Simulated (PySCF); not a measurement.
How methods differ on the ionisation energy of Rf(3+)

Rf(3+) [Rn] 5f14 7s1 [7s1/2^1, M_J = 1/2] → Rf(4+) [Rn] 5f14, as a difference of total energies. Calculation: PySCF 2.14, in dyall-v2z; the two-component X2C-1e Hamiltonian. Correlated levels: [Xe] 4f14 5d10 5f14 frozen; the 214 highest virtual spinors dropped. "Screened" scales the spin-orbit matrix elements by Boettger's factors to mimic the two-electron term; Breit and QED terms are absent.

| method | ionisation energy (eV) |
| --- | --- |
| GHF (spin-free) | 30.525 |
| GMP2 (spin-free) | 31.208 |
| GHF (screened spin-orbit) | 30.560 |
| GMP2 (screened spin-orbit) | 31.219 |

Task: How much does correlation contribute at GMP2 (screened spin-orbit)?

Result: 31.219 − (30.560) = 0.659 eV, measured against GHF (screened spin-orbit).

For comparison: 31.87 ± 0.04 eV (theoretical estimate listed by NIST; NIST Atomic Spectra Database, ionization energies).
